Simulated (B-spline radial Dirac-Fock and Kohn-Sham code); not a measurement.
Calculated with an atomic code on a B-spline grid, using independent-particle rates on relativistic LDA orbitals of the hole state (multipoles up to L = 3, Coulomb Auger matrix elements, transition energies from Dirac-Fock). Free neutral atoms.

**Question.** Order these holes by natural width, smallest first.
A. Pb M4 (3d3/2)
B. Ta M4 (3d3/2)
C. Bh M4 (3d3/2)
D. Ba M4 (3d3/2)
E. Cd M4 (3d3/2)

**Answer.** E (0.411 eV), D (0.706 eV), B (2.10 eV), A (2.68 eV), C (5.88 eV).
